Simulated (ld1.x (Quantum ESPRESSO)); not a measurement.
## Logarithmic derivatives: Po, PAW

ld1.x (Quantum ESPRESSO) 7.5 input, shortened:

```
&input
   title='Po', zed=84., rel=2, dft='PZ', iswitch=3,
   config='[Xe] 4f14 5d10 5f-2 6s2 6p4', rel_dist='average'
 /
 &inputp
   pseudotype=3, lpaw=.true., tm=.true., lloc=-1, rcloc=1.35,
   nlcc=.true., new_core_ps=.true., rcore=1.55,
   which_augfun='PSQ', rmatch_augfun_nc=.true.
 /
8
6S  1  0   2.00   0.00  1.35  1.75  0.0
6S  1  0   0.00   2.55  1.35  1.75  0.0
6P  2  1   4.00   0.00  1.95  2.45  0.0
6P  2  1   0.00   0.10  1.95  2.45  0.0
5D  3  2  10.00   0.00  1.50  2.10  0.0
5D  3  2   0.00  -2.15  1.50  2.10  0.0
5F  4  3  -2.00   0.05  1.75  2.15  0.0
5F  4  3  -2.00   1.65  1.75  2.15  0.0
 &test
   configts(1)='5d10 6s2 6p4'
 /
```

Open shells are filled in proportion to 2j + 1 (rel_dist='average').

The phase is arctan(r·u′/u) with u = r·R(r), unwrapped; energies in Ry, scanned from -4 to 5 Ry. A pole is an energy at which the radial function vanishes at the test radius. The pseudo phase is shifted by a multiple of π to meet the all-electron one at the reference energy, and phase errors are pseudo minus all-electron; the curves can meet again beyond the range given. Levels narrower than the energy grid can be missing from the lists of poles.

```csv
channel,radius (bohr),reference energy (Ry),"poles, all-electron","poles, pseudo",unbroken range about the reference energy with phases within 0.05 rad,phase error 1 Ry above the reference energy (rad)
s,2.65,-1.26,-0.35,-0.35,the whole range,-0.000
p1/2,2.65,-0.56,0.88,0.88,below 4.2,-0.000
p3/2,2.65,-0.38,1.59,1.59,below 4.5,-0.000
d3/2,2.65,-2.59,"-2.52, 4.00","-3.14, -2.52",-3.1 to -0.2,+0.002
d5/2,2.65,-2.33,"-2.25, 4.20","-2.25, 4.82",below 0.8,+0.000
f5/2,2.65,0.05,2.40,"2.39, 4.85",below 3.5,-0.001
f7/2,2.65,0.05,2.43,"2.43, 4.82",below 3.5,-0.000
```

The ghost test of this file was not conclusive.

Phases in the d3/2 channel:

```csv
E (Ry),all-electron,pseudo
-4.00,1.369,4.501
-3.52,1.347,4.473
-3.04,1.297,1.324
-2.56,-1.480,-1.480
-2.08,-1.769,-1.769
-1.60,-1.819,-1.817
-1.12,-1.866,-1.859
-0.64,-1.928,-1.909
-0.16,-2.026,-1.978
0.32,-2.215,-2.082
0.80,-2.678,-2.258
1.28,-3.619,-2.594
1.76,-4.215,-3.194
2.24,-4.450,-3.806
2.72,-4.566,-4.154
3.20,-4.636,-4.335
3.68,-4.685,-4.441
4.16,-4.724,-4.508
4.64,-4.759,-4.556
```

Run time: the run behind this took 4 s (wall time) on one thread (processor not recorded).
